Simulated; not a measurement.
Values are calculated unless marked as measured or tabulated.
Md, configuration [Rn] 5f13 7s2. Level of theory: Dirac Kohn-Sham, B86b exchange with PBE correlation, spin-unpolarised, spherical densities, finite nucleus; open shells fill j = l - 1/2 first; Fermi nuclear charge, rms radius 5.89 fm (estimated from 0.836 A^(1/3) + 0.57 fm) (a radial shooting solver on a logarithmic mesh with Libxc functionals).

Unscreened Slater integrals over Kohn-Sham orbitals (hartree). Large and small components are both included.

integral            value
F0(7s1/2,7s1/2)   0.23765
F0(7s1/2,5f7/2)   0.30488
G3(7s1/2,5f7/2)  0.015124
F0(7s1/2,5f5/2)   0.30582
G3(7s1/2,5f5/2)  0.013532
F0(7s1/2,6p3/2)   0.29535
G1(7s1/2,6p3/2)  0.035907
F0(5f7/2,5f7/2)   0.82496
F2(5f7/2,5f7/2)   0.40065
F4(5f7/2,5f7/2)   0.25956
F6(5f7/2,5f7/2)   0.18998
F0(5f7/2,5f5/2)   0.84168
F2(5f7/2,5f5/2)   0.40988
F4(5f7/2,5f5/2)   0.26591
G2(5f7/2,5f5/2)   0.40912
G4(5f7/2,5f5/2)   0.26552
G6(5f7/2,5f5/2)   0.19450
F0(5f7/2,6p3/2)   0.61894
F2(5f7/2,6p3/2)   0.25699
G2(5f7/2,6p3/2)   0.16142
G4(5f7/2,6p3/2)   0.11845
F0(5f5/2,5f5/2)   0.85924
F2(5f5/2,5f5/2)   0.42005
F4(5f5/2,5f5/2)   0.27300
F0(5f5/2,6p3/2)   0.62580
F2(5f5/2,6p3/2)   0.25433
G2(5f5/2,6p3/2)   0.15278
G4(5f5/2,6p3/2)   0.11323
F0(6p3/2,6p3/2)   0.53820
F2(6p3/2,6p3/2)   0.29149

The run behind this took 0.2 s (wall time) on one thread (processor not recorded).
